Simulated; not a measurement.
Results of a calculation; reference values are marked as such.
Species: the protactinium ion Pa76+. Configuration: [Ne] 3s2 3p3.

Code: a radial shooting solver on a logarithmic mesh with Libxc functionals. Model: Dirac Kohn-Sham, PBE, spin-unpolarised, spherical densities, finite nucleus; open shells are shared between the two j in proportion to 2j + 1; Fermi nuclear charge, rms radius 5.6995 fm.

Energy parts (eV):
part                       energy
total                  -536991.39
kinetic                 686717.74
electron-nucleus      -1261004.46
Hartree                  43175.32
exchange-correlation     -5880.00

Orbitals (lengths in bohr, moments of r in powers of bohr; r(max) is where P^2 peaks):
| orbital | occ. | eigenvalue (eV) | r(max) | <r^4> | <1/r> | small-component weight |
|---|---|---|---|---|---|---|
| 1s1/2 | 2 | -119713.4 | 0.008288 | 2.075e-07 | 120.1 | 1.24e-01 |
| 2s1/2 | 2 | -27736.20 | 0.04914 | 0.00002695 | 30.64 | 2.97e-02 |
| 2p1/2 | 2 | -27087.86 | 0.03512 | 0.00001533 | 30.55 | 2.98e-02 |
| 2p3/2 | 4 | -23382.10 | 0.04378 | 0.00002791 | 22.76 | 2.55e-02 |
| 3s1/2 | 2 | -11131.49 | 0.1334 | 0.0007492 | 12.04 | 1.17e-02 |
| 3p1/2 | 1 | -10891.77 | 0.1229 | 0.0006110 | 11.96 | 1.16e-02 |
| 3p3/2 | 2 | -9888.638 | 0.1380 | 0.0009017 | 9.811 | 1.04e-02 |

The highest occupied level is 3p3/2 at -9888.6 eV. Summed over all electrons, <r^2> = 0.1424 bohr^2, which gives a Langevin (diamagnetic) susceptibility term of -0.113 x 10^-6 cm^3/mol.

Timing: the run behind this took 0.05 s (wall time) on one thread (processor not recorded).
